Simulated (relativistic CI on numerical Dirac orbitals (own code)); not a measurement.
Radial Dirac CI calculation of Og.

Command:

```sh
python run_levels.py task.json out
```

Input:

```
atom Og  Z=118  charge=0  electrons=118
nucleus A=295  rms_radius_fm=6.1352
hamiltonian dirac-coulomb  breit=on  qed=on  c_scale=1
orbitals kli  potential=per-configuration
slater_scale 1
correlation none
mixing on
grid step=0.0125 r_max=323.6
scf mixing=1.8 start=green max_iterations=75 tolerance=2e-08 node_fill=0.05
configurations
  [Rn] 5f14 6d10 7s2 7p6
  [Rn] 5f14 6d10 7s2 7p5 7d
end
```

Output:

```
SCF 1: [Rn] 5f14 6d10 7s2 7p6
 iter      energy (Ha)   residual   last orbital (Ha)
    1    -54768.835006   3.18e+00     -0.38558
    2    -54449.139249   1.70e+01     -0.11522
    3    -54778.007496   2.48e+00     -1.38763
    4    -54804.342516   7.55e-01     -0.58753
    5    -54806.113526   3.68e-01     -0.61294
    6    -54806.146801   3.35e-01     -0.57121
    7    -54806.320463   1.20e-01     -0.39726
    8    -54806.282639   1.24e-01     -0.23114
    9    -54806.158171   3.28e-01     -0.58232
   10    -54806.332054   5.84e-03     -0.30694
   11    -54806.333620   1.45e-02     -0.31363
   12    -54806.333692   1.97e-02     -0.31722
   13    -54806.333560   1.21e-02     -0.31192
   14    -54806.332898   5.70e-04     -0.30386
   15    -54806.332864   2.92e-04     -0.30325
   16    -54806.332865   1.41e-04     -0.30336
   17    -54806.332875   7.24e-06     -0.30345
   18    -54806.332878   6.25e-07     -0.30346
   19    -54806.332878   2.27e-07     -0.30346
   20    -54806.332878   6.36e-08     -0.30346
   21    -54806.332878   3.31e-08     -0.30346
   22    -54806.332878   8.78e-09     -0.30345
SCF 2: [Rn] 5f14 6d10 7s2 7p5 7d
 iter      energy (Ha)   residual   last orbital (Ha)
    1    -54768.851992   3.17e+00     -0.06244
    2    -54642.860187   7.90e+00     -0.05200
    3    -54796.533358   1.43e+00     -0.34416
    4    -54805.393679   3.96e-01     -0.08705
    5    -54805.932413   1.61e-01     -0.07562
    6    -54805.943120   1.45e-01     -0.07257
    7    -54805.974272   3.51e-02     -0.06353
    8    -54805.972052   9.65e-03     -0.06229
    9    -54805.971554   9.05e-03     -0.06278
   10    -54805.970380   3.58e-04     -0.06210
   11    -54805.970278   2.04e-05     -0.06210
   12    -54805.970282   4.60e-06     -0.06211
   13    -54805.970282   4.06e-06     -0.06211
   14    -54805.970282   3.07e-06     -0.06211
   15    -54805.970281   1.69e-07     -0.06211
   16    -54805.970281   3.97e-07     -0.06211
   17    -54805.970281   9.53e-09     -0.06211
orbital energies (Ha): 6s -8.0662  6p1/2 -6.3333  6p3/2 -3.6231  6d3/2 -1.5219  6d5/2 -1.2713  7s -1.0881  7p1/2 -0.6359  7p3/2 -0.3035
configuration averages (Ha): Dirac-Coulomb, Breit, QED
  7p6                         -54806.332878   98.991643   68.347817
  7p5 7d                      -54805.970281   98.990455   68.347748
levels: no., configuration, term, J, E (cm-1), weight
   1 7p6                    1S   0                0.0  1.00
   2 7p5 7d                 3P*  0            47531.6  1.00
   3 7p5 7d                 3P*  1            48173.0  0.84
   4 7p5 7d                 3F*  4            48379.4  1.00
   5 7p5 7d                 3P*  2            48851.2  0.50
   6 7p5 7d                 3F*  3            49748.2  0.54
   7 7p5 7d                 3D*  3            50054.3  0.71
   8 7p5 7d                 3D*  2            50682.2  0.40
   9 7p5 7d                 1P*  1            53348.7  0.61
  10 7p5 7d                 3P*  2           138336.3  0.47
  11 7p5 7d                 3F*  3           138461.2  0.44
  12 7p5 7d                 3F*  2           138710.2  0.74
  13 7p5 7d                 3D*  1           140008.9  0.49
lowest total energy -54638.993418 Ha
end: converged
```

Against the reference input this run has: SCF mixing 1.8. The reference run ends at -54638.993418 Ha with Breit and QED terms. The iteration limit was 75 against 150. The change (SCF mixing 1.8) leaves the energy and the levels as they were.

With so few configurations and no correlation, terms lie too far apart (by 10 to 50 % or more near neutrality), their order can be wrong, and levels of other configurations are missing.
